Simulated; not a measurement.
Cf3+, 95 electrons, occupied as [Hg] 5f9 6p5.5 7p0.5 (fractional occupations, a model configuration).

Calculated with a radial shooting solver on a logarithmic mesh with Libxc functionals: Dirac Kohn-Sham, exchange-only LDA, spin-unpolarised, spherical densities, finite nucleus; open shells are shared between the two j in proportion to 2j + 1; Fermi nuclear charge, rms radius 5.84 fm (estimated from 0.836 A^(1/3) + 0.57 fm).

Energy parts (eV):
| part | energy |
|---|---|
| total | -899247.16 |
| kinetic | 1141238.53 |
| electron-nucleus | -2356060.36 |
| Hartree | 329490.32 |
| exchange | -13915.66 |

Orbitals (lengths in bohr, moments of r in powers of bohr):
orbital      occ.  eigenvalue (eV)       <r^4>
1s1/2           2        -135039.8   1.395e-07
2s1/2           2        -25872.39  0.00001828
2p1/2           2        -25046.98  0.00001020
2p3/2           4        -19786.80  0.00002158
3s1/2           2        -6683.047   0.0006489
3p1/2           2        -6296.814   0.0005416
3p3/2           4        -5065.007   0.0009334
3d3/2           4        -4450.562   0.0005804
3d5/2           6        -4210.033   0.0006753
4s1/2           2        -1784.993     0.01277
4p1/2           2        -1605.822     0.01274
4p3/2           4        -1274.305     0.02072
4d3/2           4        -989.0013     0.02091
4d5/2           6        -929.4826     0.02380
4f5/2           6        -553.2252     0.02277
4f7/2           8        -536.9099     0.02421
5s1/2           2        -430.7584      0.2117
5p1/2           2        -357.3796      0.2458
5p3/2           4        -272.5046      0.4052
5d3/2           4        -164.5765      0.6347
5d5/2           6        -151.9367      0.7350
5f5/2     3.85714         -35.1203       4.299
5f7/2     5.14286         -33.3627       4.873
6s1/2           2         -85.7510       4.888
6p1/2     1.83333         -63.5519       7.530
6p3/2     3.66667         -49.4139       13.93
7p1/2    0.166667         -19.3081       245.4
7p3/2    0.333333         -16.9451       388.0

The highest occupied level is 7p3/2 at -16.945 eV. The density falls to 0.001 e/bohr^3 at r = 3.95 bohr. The electron density at the nucleus is 1.023e+07 e/bohr^3. Summed over all electrons, <r^2> = 55.23 bohr^2, which gives a Langevin (diamagnetic) susceptibility term of -43.7 x 10^-6 cm^3/mol.

The calculation behind this took 0.2 s (wall time) on one thread (processor not recorded).
